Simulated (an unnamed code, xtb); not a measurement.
# Relative energy of two structures of C5H6BF

We compare X, a singlet given by its coordinates, with Y, `BC1=C(F)C=CC1`, a singlet. Both are isolated molecules in the gas phase, relaxed with PBE-D3(BJ)/def2-SVP; the shapes shown needn't be the lowest conformers.

X (Å):

```yaml
atoms:
  - { symbol: C, position_ang: [-0.4508, 0.4962, 0.2510] }
  - { symbol: C, position_ang: [-1.1435, -0.0693, 1.4083] }
  - { symbol: C, position_ang: [-0.4141, 0.3324, 2.5737] }
  - { symbol: C, position_ang: [0.6869, 1.0951, 2.1486] }
  - { symbol: C, position_ang: [0.6774, 1.2239, 0.7491] }
  - { symbol: B, position_ang: [-1.8727, 1.3652, 0.7507] }
  - { symbol: F, position_ang: [1.5396, 1.7240, 2.9659] }
  - { symbol: H, position_ang: [-2.8670, 1.1908, 0.0704] }
  - { symbol: H, position_ang: [-1.6859, 2.3926, 1.3637] }
  - { symbol: H, position_ang: [-0.5823, 0.1595, -0.7857] }
  - { symbol: H, position_ang: [-1.8683, -0.8928, 1.3652] }
  - { symbol: H, position_ang: [-0.7074, 0.1599, 3.6172] }
  - { symbol: H, position_ang: [1.3610, 1.8490, 0.1604] }
```

Close contacts (Å): C1–C2 1.46, C1–C5 1.43, C1–B6 1.74, C2–C3 1.43, C2–B6 1.74, C3–C4 1.41, C4–C5 1.41, C4–F7 1.34, C1–H10 1.10, C2–H11 1.10, C3–H12 1.10, C5–H13 1.10, B6–H8 1.22, B6–H9 1.21.

Y (Å):

```
atom    x (Å)    y (Å)   z (Å)
   C  -0.6709   1.5232  1.3923
   C  -1.7089   0.6463  1.1165
   C  -1.2627  -0.7145  0.8766
   C   0.0977  -0.7173  1.0004
   C   0.5747   0.6636  1.3288
   B  -0.7763   3.0092  1.6892
   F  -2.9982   0.9603  1.0633
   H  -1.8622   3.5581  1.7032
   H   0.2274   3.6632  1.9160
   H  -1.9246  -1.5585  0.6420
   H   0.7559  -1.5896  0.8807
   H   1.1414   0.6815  2.2885
   H   1.2987   1.0365  0.5677
```

Quicker runs give these differences E(Y) − E(X): GFN2-xTB −0.205 eV; HF/STO-3G −1.028 eV (at GFN2-xTB geometries); r2SCAN-D4/def2-SVP −0.274 eV (at GFN2-xTB geometries).

Question: Estimate E(Y) − E(X) at the level CCSD(T)/def2-SVP + ΔMP2/def2-TZVPP.

Answer: Calculated at CCSD(T)/def2-SVP + ΔMP2/def2-TZVPP: E(Y) − E(X) = −0.305 eV, so structure Y lies lower.

The same difference at several levels:

```tsv
level	geometry	E(Y) − E(X) (eV)	departure from the last row (eV)	job, with rough time for the two
GFN2-xTB	GFN2-xTB	−0.205	+0.100	optimisation
HF/STO-3G	GFN2-xTB	−1.028	−0.723	single point, 0.58 s
r2SCAN-D4/def2-SVP	GFN2-xTB	−0.274	+0.031	single point, 4.3 s
PBE-D3(BJ)/def2-SVP	PBE-D3(BJ)/def2-SVP	−0.212	+0.093	optimisation, 30 s
HF/def2-SVP	PBE-D3(BJ)/def2-SVP	−0.855	−0.550	part of the CCSD(T) run
MP2/def2-SVP	PBE-D3(BJ)/def2-SVP	−0.152	+0.153	part of the CCSD(T) run
CCSD(T)/def2-SVP	PBE-D3(BJ)/def2-SVP	−0.365	−0.060	single point
CCSD(T)/def2-SVP + ΔMP2/def2-TZVPP	PBE-D3(BJ)/def2-SVP	−0.305		single point, 1.8 min
```

None of the levels shown reverses the order. The largest departure from CCSD(T)/def2-SVP + ΔMP2/def2-TZVPP is that of HF/STO-3G, 0.723 eV. The last row adds to CCSD(T) the change of the MP2 difference between the two basis sets, here +0.060 eV.

With thermal terms from frequencies at re-optimised GFN2-xTB minima (ideal gas, soft modes damped towards free rotors, one conformer each, 298.15 K, 1 atm): on the last row, ΔE + ΔZPE = −0.311, ΔH = −0.301, ΔG = −0.325 eV.

The correlated steps freeze 7 core orbitals. Codes used: unnamed code, xtb 6.7.1; the last row on 2 threads of Intel(R) Xeon(R) Processor @ 2.70GHz on a shared host.
